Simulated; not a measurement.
Species: La8+. Configuration: [Kr] 4d9 5s2 5p2 (not the ground configuration). All-electron calculation, non-relativistic Kohn-Sham, r2SCAN, spin-polarised, spherical densities, point nucleus; open shells are filled with parallel spins first (spin-orbit coupling, left out, can overturn this in heavy ions); meta-GGA in the generalised Kohn-Sham scheme; relativity is left out, which matters for an element this heavy. Program: a radial shooting solver on a logarithmic mesh with Libxc functionals.

Local quantities along the radius. ELF = 1/(1 + alpha^2) is the electron localisation function; alpha = (tau - tau_W)/tau_unif compares the Pauli kinetic energy density with that of the uniform gas (summed over spins); -r V(r) is the screened charge that the Kohn-Sham potential of spin up presents (atomic units).

| r (bohr) | ELF | alpha | -r V(r) |
|---|---|---|---|
| 0.001013 | 1.000 | 0.02068 | 56.75 |
| 0.00116 | 1.000 | 0.02115 | 56.71 |
| 0.001329 | 1.000 | 0.02170 | 56.66 |
| 0.001523 | 1.000 | 0.02236 | 56.60 |
| 0.001745 | 0.999 | 0.02313 | 56.54 |
| 0.001999 | 0.999 | 0.02405 | 56.47 |
| 0.00229 | 0.999 | 0.02515 | 56.39 |
| 0.002645 | 0.999 | 0.02655 | 56.29 |
| 0.00303 | 0.999 | 0.02818 | 56.18 |
| 0.003472 | 0.999 | 0.03016 | 56.05 |
| 0.003977 | 0.999 | 0.03261 | 55.91 |
| 0.004557 | 0.999 | 0.03566 | 55.74 |
| 0.005221 | 0.998 | 0.03951 | 55.56 |
| 0.005981 | 0.998 | 0.04445 | 55.34 |
| 0.006853 | 0.997 | 0.05087 | 55.10 |
| 0.007851 | 0.996 | 0.05937 | 54.82 |
| 0.008995 | 0.995 | 0.07086 | 54.51 |
| 0.01031 | 0.993 | 0.08671 | 54.16 |
| 0.01181 | 0.988 | 0.1091 | 53.76 |
| 0.01353 | 0.980 | 0.1416 | 53.31 |
| 0.0155 | 0.965 | 0.1897 | 52.81 |
| 0.01775 | 0.936 | 0.2624 | 52.26 |
| 0.02034 | 0.878 | 0.3735 | 51.63 |
| 0.02349 | 0.766 | 0.5531 | 50.87 |
| 0.02691 | 0.612 | 0.7966 | 50.03 |
| 0.03083 | 0.454 | 1.097 | 49.10 |
| 0.03533 | 0.349 | 1.366 | 48.15 |
| 0.04047 | 0.318 | 1.463 | 47.17 |
| 0.04637 | 0.362 | 1.327 | 46.00 |
| 0.05312 | 0.470 | 1.062 | 44.83 |
| 0.06086 | 0.600 | 0.8163 | 43.57 |
| 0.06973 | 0.698 | 0.6584 | 42.16 |
| 0.07989 | 0.737 | 0.5971 | 40.63 |
| 0.09153 | 0.713 | 0.6348 | 39.00 |
| 0.1049 | 0.616 | 0.7903 | 37.26 |
| 0.1201 | 0.466 | 1.070 | 35.41 |
| 0.1376 | 0.355 | 1.347 | 33.53 |
| 0.1577 | 0.356 | 1.345 | 31.58 |
| 0.1807 | 0.473 | 1.056 | 29.81 |
| 0.2086 | 0.640 | 0.7503 | 27.84 |
| 0.239 | 0.738 | 0.5952 | 25.92 |
| 0.2739 | 0.751 | 0.5756 | 24.01 |
| 0.3138 | 0.647 | 0.7391 | 22.16 |
| 0.3595 | 0.384 | 1.266 | 20.17 |
| 0.4118 | 0.198 | 2.013 | 18.61 |
| 0.4718 | 0.255 | 1.711 | 16.98 |
| 0.5406 | 0.537 | 0.9291 | 15.80 |
| 0.6193 | 0.739 | 0.5942 | 14.49 |
| 0.7096 | 0.773 | 0.5423 | 13.18 |
| 0.8129 | 0.693 | 0.6661 | 12.11 |
| 0.9314 | 0.496 | 1.008 | 11.06 |
| 1.067 | 0.295 | 1.545 | 10.37 |
| 1.222 | 0.262 | 1.678 | 9.979 |
| 1.401 | 0.426 | 1.161 | 9.710 |
| 1.605 | 0.662 | 0.7148 | 9.425 |
| 1.853 | 0.772 | 0.5435 | 9.204 |
| 2.123 | 0.726 | 0.6147 | 8.977 |
| 2.432 | 0.514 | 0.9725 | 8.338 |
| 2.787 | 0.194 | 2.039 | 7.851 |
| 3.193 | 0.032 | 5.505 | 8.001 |
| 3.658 | 0.003 | 19.03 | 8.070 |
| 4.191 | 0.000 | 86.00 | 8.034 |

On this mesh the ELF has minima near r = 0.040, 0.14, 0.41, 1.2 bohr, which separate the shells, and maxima near 0.080 (0.74), 0.27 (0.75), 0.71 (0.77), 1.9 (0.77).

Self-consistent cycle (total energy in hartree, residual of the potential): 1: -8183.325488, 2e+01; 2: -8197.828442, 1e+01; 3: -8204.793500, 6e-01; 4: -8204.806967, 2e-01; 5: -8204.812400, 1e-02; 6: -8204.812421, 3e-03; 7: -8204.812426, 1e-03; 8: -8204.812427, 2e-05; 9: -8204.812427, 4e-06.

Time and hardware: the calculation behind this took 0.21 s of wall time on one thread (processor not recorded).
